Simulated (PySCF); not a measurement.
Screening by computed properties: pick the candidate that meets the target.

Species are written as SMILES; each is one conformer at its optimised geometry, gas phase (atoms past krypton carry core potentials, spin–orbit coupling is left out); the electronic structure was computed with PySCF and density fitting.

Dipoles, sizes and rotational constants follow the conformer. The torsions of the flexible species, by atom-mapped SMILES:
- `[CH3:1][S:2][SH:3]`: H–S3–S2–C1 -88°
- `[SiH3:1][S:2][SiH2:3][PH2:4]`: Si1–S2–Si3–P4 -57°, H–P4–Si3–S2 57°, H–P4–Si3–S2 -38°
- `[CH2:1]=[C:2]([CH3:3])[SiH2:4][CH3:5]`: C1–C2–Si4–C5 -123°
- `[cH:1]1[cH:2][cH:3][c:4](-[c:5]2[cH:6][cH:7][cH:8][s:9]2)[n:10][cH:11]1`: C3–C4–C5–C6 180°

(1) Wanted: smallest rotational constant below 3 GHz (PBE0-D3(BJ)/def2-SVP) and vertical ionisation energy below 9.3 eV (ΔSCF wB97X-D/def2-SVPD), at PBE0-D3(BJ)/def2-SVP geometries. Which candidate meets both?
A. `CSS` (CH4S2)
B. `[F][Sn]([F])([F])([F])(<-[PH3])<-[PH3]` (F4H6P2Sn)
C. `[SiH3]S[SiH2]P` (H7PSSi2)
D. `[CH2+]c1ccccc1` ([C7H7]+)

(2) Wanted: static isotropic polarisability between 70 au and 90 au (wB97X-D/def2-SVPD) and HOMO energy below -9 eV (wB97X-D/def2-SVPD), at PBE0-D3(BJ)/def2-SVP geometries. Which candidate meets both?
A. `C=C(C)[SiH2]C` (C4H10Si)
B. `[F][Sn]([F])([F])([F])(<-[PH3])<-[PH3]` (F4H6P2Sn)
C. `c1ccc(-c2cccs2)nc1` (C9H7NS)
D. `S(S)C` (CH4S2)
E. `CB(C)(C)<-O` (C3H11BO)
F. `C=CC[SiH3]` (C3H8Si)

(3) Wanted: HOMO–LUMO gap between 10 eV and 11 eV (wB97X-D/def2-SVPD) and lowest triplet excitation (Tamm–Dancoff) above 3.5 eV (TDA wB97X-D/def2-SVPD), at PBE0-D3(BJ)/def2-SVP geometries. Which candidate meets both?
A. `[SiH3]S[SiH2]P` (H7PSSi2)
B. `[F][Sn]([F])([F])([F])(<-[PH3])<-[PH3]` (F4H6P2Sn)
C. `c1ccc(-c2cccs2)nc1` (C9H7NS)
D. `S(C)S` (CH4S2)
E. `[CH2+]c1ccccc1` ([C7H7]+)

Answers

(1) C. Computed values:
```csv
species,smallest rotational constant,vertical ionisation energy
[F][Sn]([F])([F])([F])(<-[PH3])<-[PH3] (F4H6P2Sn),0.765 GHz,11.32 eV
[SiH3]S[SiH2]P (H7PSSi2),1.149 GHz,9.23 eV
[CH2+]c1ccccc1 ([C7H7]+),1.835 GHz,14.81 eV
CSS (CH4S2),3.638 GHz,9.36 eV
```

(2) A. Computed values:
```csv
species,static isotropic polarisability,HOMO energy
S(S)C (CH4S2),56.4 au,-8.89 eV
CB(C)(C)<-O (C3H11BO),62.8 au,-9.68 eV
C=CC[SiH3] (C3H8Si),67.4 au,-9.04 eV
C=C(C)[SiH2]C (C4H10Si),77.9 au,-9.28 eV
[F][Sn]([F])([F])([F])(<-[PH3])<-[PH3] (F4H6P2Sn),93.1 au,-11.16 eV
c1ccc(-c2cccs2)nc1 (C9H7NS),132.6 au,-8.08 eV
```

(3) A. Computed values:
| species | HOMO–LUMO gap | lowest triplet excitation (Tamm–Dancoff) |
| --- | --- | --- |
| [CH2+]c1ccccc1 ([C7H7]+) | 7.47 eV | 2.22 eV |
| c1ccc(-c2cccs2)nc1 (C9H7NS) | 8.18 eV | 3.05 eV |
| S(C)S (CH4S2) | 9.64 eV | 3.98 eV |
| [SiH3]S[SiH2]P (H7PSSi2) | 10.24 eV | 5.27 eV |
| [F][Sn]([F])([F])([F])(<-[PH3])<-[PH3] (F4H6P2Sn) | 11.36 eV | 6.30 eV |

Wall time of the runs: PBE0-D3(BJ)/def2-SVP geometry optimisation (4 runs, 7 to 14 atoms), 11 s to 2.6 min each on one thread; TDDFT wB97X-D/def2-SVPD (8 runs, 7 to 18 atoms), 16 s to 3.7 min each on 1 to 2 threads. They ran on various AMD EPYC, Arm Neoverse and Intel Xeon processors (where recorded). The times give a sense of scale, and aren't a controlled comparison. Some hosts were shared with other jobs, which can slow a run.
